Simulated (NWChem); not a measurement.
|  | SMILES | formula | geometry optimised at |
|---|---|---|---|
| A | [Ge]([SiH3])[SH] | GeSiH4S, singlet | PBE0/def2-SVP |
| B | [Sn]([SH])[SiH3] | SnSiH4S, singlet | PBE0/def2-SVP |
| C | [CH3][Ti](=[O])[OH] | CH4O2Ti | PBE0/def2-SVP |
| D | [Sb]([OH])([OH])[OH] | SbH3O3 | PBE0/def2-SVP |

**Question.** Rank by vertical ionisation energy (ΔSCF), lowest first, as NWChem gives it at PBE/def2-SVP; def2 core potentials past Kr. Flexible species stand in one conformer each, which need not be the lowest.

**Answer.** B (8.16 eV), A (8.38 eV), C (9.29 eV), D (9.62 eV)
